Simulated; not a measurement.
C₂H₆O₂, charge -1, doublet, at the geometry of the source list (a state made from the parent by changing its charge; the spin is typed, not shown lowest) (a gas-phase anion, which may not be bound at this level); SVWN5/6-31G run with an electronic-structure code.

The program was given this input:
Input:
```yaml
crystal:
  periodic: [false, false, false]
  atoms:
    - {symbol: O, position_ang: [1.30260000, -0.68770000, 0.16370000]}
    - {symbol: C, position_ang: [0.54770000, 0.48680000, -0.07300000]}
    - {symbol: C, position_ang: [-0.89320000, 0.05090000, -0.34010000]}
    - {symbol: O, position_ang: [-1.44480000, -0.61330000, 0.76470000]}
    - {symbol: H, position_ang: [2.21430000, -0.44810000, 0.34940000]}
    - {symbol: H, position_ang: [0.57520000, 1.14410000, 0.80610000]}
    - {symbol: H, position_ang: [0.93500000, 1.03380000, -0.94260000]}
    - {symbol: H, position_ang: [-1.51960000, 0.92540000, -0.52550000]}
    - {symbol: H, position_ang: [-0.90580000, -0.59780000, -1.22740000]}
    - {symbol: H, position_ang: [-0.81140000, -1.29420000, 1.02450000]}
basis:
  gaussian:
    orbitals: 6-31G
hamiltonian:
  xc: {name: SVWN5}
total_charge: -1
magnetization: {spin_polarized: true, initial_magnetization: 1}
```

It wrote (shortened):

```
Functional definition: SVWN5
596 factors; integrals over basis functions are off by at most 2.6e-4 eV
mean field evaluation 1: about -6208.1196 eV, gradient 2.0e1 eV
mean field evaluation 2: about -6206.1175 eV, gradient 3.1e1 eV
mean field evaluation 4: about -6209.8554 eV, gradient 3.7e0 eV
mean field evaluation 8: about -6209.9102 eV, gradient 1.4e-1 eV
mean field evaluation 16: about -6209.9104 eV, gradient 6.4e-5 eV
mean field -6209.91039986 eV, -228.2099979665 hartree, gradient 6.4e-5 eV, S^2 0.750545; 2 other end points of the search recorded, 0 dependent functions left out
reference -6209.91042414 eV, -228.2099988588 hartree; 18, 17 occupied and 30, 31 virtual orbitals, 596 factors
Total energy: -6209.91042414 eV, -228.2099988588 hartree
```
